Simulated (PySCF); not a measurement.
Screening by computed properties: pick the candidate that meets the target.

Species are written as SMILES; each is one conformer at its optimised geometry, gas phase, non-relativistic unless stated; the electronic structure was computed with PySCF and density fitting.

The conformers computed, where there is a choice (atom-mapped SMILES and torsion angles):
- `[F:1][CH2:2][C:3]([F:4])([F:5])[SiH2:6][SH:7]`: F1–C2–C3–F4 148°, C2–C3–Si6–S7 51°, H–S7–Si6–C3 -62°
- `[N:1]#[C:2][c:3]1[cH:4][p:5][c:6]([CH:7]=[O:8])[cH:9][n:10]1`: P5–C6–C7–O8 180°
- `[CH3:1][S:2][CH2:3][Si:4]([F:5])([F:6])[F:7]`: C1–S2–C3–Si4 76°, S2–C3–Si4–F5 -156°
- `[CH3:1][O:2][CH2:3][CH2:4][C:5]([F:6])([F:7])[F:8]`: C1–O2–C3–C4 180°, O2–C3–C4–C5 180°, C3–C4–C5–F6 60°
- `[H]/[N:2]=[CH:3]\[C@:4]12[CH2:5][C@:6]([CH3:7])([CH2:8]1)[CH2:9]2`: N2–C3–C4–C5 -59°
- `[CH3:1][S:2][Si@H:3]([F:4])[CH:5]([F:6])[F:7]`: C1–S2–Si3–F4 -49°, S2–Si3–C5–F6 180°

The conformers of `O=C1CC[C@@H](CF)C1` aren't listed.

(1) Wanted: smallest rotational constant between 0.94 GHz and 1.02 GHz (GFN2-xTB) and static isotropic polarisability below 100 au (B3LYP/def2-SVPD), at GFN2-xTB geometries. Which candidate meets both?
A. `[H]/N=C\[C@]12C[C@](C)(C1)C2`
B. `N#Cc1cpc(C=O)cn1`
C. `FCC(F)(F)[SiH2]S`
D. `CSC[Si](F)(F)F`
E. `FC(F)(CCOC)F`

(2) Wanted: lowest singlet excitation above 5.2 eV (TDDFT B3LYP/def2-SVPD) and electronic spatial extent ⟨r²⟩ about the centre of nuclear charge below 1170 bohr² (B3LYP/def2-SVPD), at GFN2-xTB geometries. Which candidate meets both?
A. `F[Si@H](C(F)F)SC`
B. `[H]/N=C\[C@]12C[C@](C)(C1)C2`
C. `C(F)C(F)(F)[SiH2]S`
D. `N#Cc1cpc(C=O)cn1`
E. `F[Si](F)(CSC)F`

(3) Wanted: lowest triplet excitation (Tamm–Dancoff) below 4 eV (TDA B3LYP/def2-SVPD) and HOMO energy above -7.2 eV (B3LYP/def2-SVPD), at GFN2-xTB geometries. Which candidate meets both?
A. `CSC[Si](F)(F)F`
B. `CS[Si@H](F)C(F)F`
C. `O=C1CC[C@@H](CF)C1`
D. `N#CC1=NC=C(C=O)P=C1`
E. `COCCC(F)(F)F`
F. `S[SiH2]C(F)(F)CF`

(4) Wanted: HOMO–LUMO gap between 5 eV and 7.5 eV (B3LYP/def2-SVPD) and dipole moment below 2.5 D (B3LYP/def2-SVPD), at GFN2-xTB geometries. Which candidate meets both?
A. `FCC(F)(F)[SiH2]S`
B. `COCCC(F)(F)F`
C. `CS[Si@H](F)C(F)F`
D. `N#Cc1cpc(C=O)cn1`

Results:

(1) D. Computed values:
```
                     species  smallest rotational constant  static isotropic polarisability
            N#Cc1cpc(C=O)cn1                     0.574 GHz                         111.3 au
                FC(F)(CCOC)F                     0.891 GHz                          58.6 au
              CSC[Si](F)(F)F                     0.992 GHz                          68.1 au
            FCC(F)(F)[SiH2]S                     1.055 GHz                          74.5 au
[H]/N=C\[C@]12C[C@](C)(C1)C2                     1.314 GHz                          86.0 au
```

(2) C. Computed values:
```
                     species  lowest singlet excitation  electronic spatial extent ⟨r²⟩ about the centre of nuclear charge
            N#Cc1cpc(C=O)cn1                    2.97 eV                                                         1770 bohr²
[H]/N=C\[C@]12C[C@](C)(C1)C2                    4.85 eV                                                         1013 bohr²
              F[Si](F)(CSC)F                    5.12 eV                                                         1198 bohr²
            F[Si@H](C(F)F)SC                    5.33 eV                                                         1290 bohr²
          C(F)C(F)(F)[SiH2]S                    5.98 eV                                                         1136 bohr²
```

(3) C. Computed values:
```csv
species,lowest triplet excitation (Tamm–Dancoff),HOMO energy
N#CC1=NC=C(C=O)P=C1,2.62 eV,-7.96 eV
O=C1CC[C@@H](CF)C1,3.71 eV,-7.05 eV
CSC[Si](F)(F)F,4.62 eV,-6.67 eV
CS[Si@H](F)C(F)F,4.98 eV,-7.36 eV
S[SiH2]C(F)(F)CF,5.65 eV,-7.50 eV
COCCC(F)(F)F,6.79 eV,-7.66 eV
```

(4) A. Computed values:
```
         species  HOMO–LUMO gap  dipole moment
N#Cc1cpc(C=O)cn1        4.14 eV         3.91 D
CS[Si@H](F)C(F)F        6.46 eV         2.69 D
FCC(F)(F)[SiH2]S        7.00 eV         1.05 D
    COCCC(F)(F)F        7.97 eV         2.35 D
```

Run times: 7 timed runs behind this (TDDFT B3LYP/def2-SVPD; inputs of 12 to 19 atoms) needed 31 s to 1.7 min of wall time each (median 60 s), on one thread of various Arm Neoverse and Intel Xeon processors (where recorded). Some hosts were shared with other jobs.
